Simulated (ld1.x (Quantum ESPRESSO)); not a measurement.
LDA (PZ) PAW dataset for polonium, scalar-relativistic all-electron reference.

| Quantity | Value |
| --- | --- |
| Element | Po |
| Generator | ld1.x (Quantum ESPRESSO) 7.5 |
| Type | PAW |
| Functional | LDA (PZ) |
| Relativity | scalar-relativistic |
| Frozen core | [Xe] 4f14 5d10 |
| Valence charge | 6 |
| Reference configuration | 6s1 6p5 |
| Partial waves | 6s (bound): rcut 1.25, rcutus 1.70 bohr; 6s channel at -0.9 Ry: rcut 1.25, rcutus 1.70 bohr; 6p (bound): rcut 1.70, rcutus 2.30 bohr; 6p channel at 2.25 Ry: rcut 1.70, rcutus 2.30 bohr; 6d channel at 0.25 Ry: rcut 1.65, rcutus 2.15 bohr; 6d channel at 2.2 Ry: rcut 1.65, rcutus 2.15 bohr |
| Local potential | all-electron potential smoothed inside 2.20 bohr (lloc = -1) |
| Core correction | Bessel-smoothed model core inside 1.05 bohr |
| Augmentation charge | PSQ, inside the norm-conserving radii |

Problem. Does this generation succeed?

Solution. No. ld1.x (Quantum ESPRESSO) 7.5 stopped with "new_paw_hamiltonian: negative rho": the spherical valence density built from the smooth waves and the augmentation charge turned negative at some radius.

Run time: the calculation behind this lasted 0.15 s of wall time on one thread (processor not recorded).
